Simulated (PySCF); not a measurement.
Compound: C6H9Br.
Geometry (GFN2-xTB, Å), atoms numbered from 1 in this order:
```xyz
16
C6H9Br angstrom
Br     0.8879   -2.7317   -0.5410
C      0.7424   -0.7853   -0.7385
C      1.2603   -0.0079    0.4874
C     -0.0248    0.7455    0.8390
C     -0.5063    1.2001   -0.5487
C     -0.7055   -0.3119   -0.7531
C     -1.0760   -0.3712    0.7369
H      1.2787   -0.5573   -1.6594
H      2.0822    0.6600    0.2284
H      1.5881   -0.6633    1.2936
H      0.0176    1.4240    1.6856
H      0.2100    1.7076   -1.1930
H     -1.4431    1.7499   -0.5228
H     -1.3493   -0.7169   -1.5288
H     -0.8818   -1.3024    1.2659
H     -2.0881   -0.0304    0.9370
```

The closed-shell ground state was solved at several levels (PySCF, density fitting, gas phase). Relativistic effects, spin–orbit coupling among them, are left out although an element past zinc is present.

| level | basis functions | total energy (Eh) | HOMO (eV) | LUMO (eV) | gap (eV) | dipole (D) |
| --- | --- | --- | --- | --- | --- | --- |
| B3LYP/def2-SVPD | 233 | -2807.7376 | -7.42 | -0.28 | 7.14 | 2.44 |
| PBE0/pcSseg-1 | 188 | -2807.2964 | -7.63 | 0.22 | 7.85 | 2.31 |

(1) Estimate the row for PBE0/def2-SVPD, a basis of 233 functions; the other rows only guide the guess.

(2) Over all these levels, which gives the widest orbital gap and which the narrowest?

(3) How far do the dipole and the HOMO energy spread over the levels?

Results:

(1) Total energy -2807.1426 Eh, HOMO -7.67 eV, LUMO -0.03 eV, gap 7.64 eV, dipole 2.46 D.

(2) PBE0/pcSseg-1 (global hybrid, 25 % exact exchange) has the widest, 7.85 eV, and B3LYP/def2-SVPD (global hybrid, 20 % exact exchange) the narrowest, 7.14 eV. Functional and basis both differ between the two, so the spread mixes both effects.

(3) The dipole runs from 2.31 to 2.46 D (mean 2.40 D) and the HOMO from -7.67 to -7.42 eV.

Wall time of the runs with 16 atoms in the input: PBE0/pcSseg-1 NMR shielding, 29 s on one thread of Intel Xeon Platinum 8488C; TDDFT PBE0/def2-SVPD, 42 s on one thread of Intel Xeon Platinum 8488C; TDDFT B3LYP/def2-SVPD, 61 s on one thread (processor not recorded). This isn't a like-for-like benchmark. Some hosts were shared with other jobs.
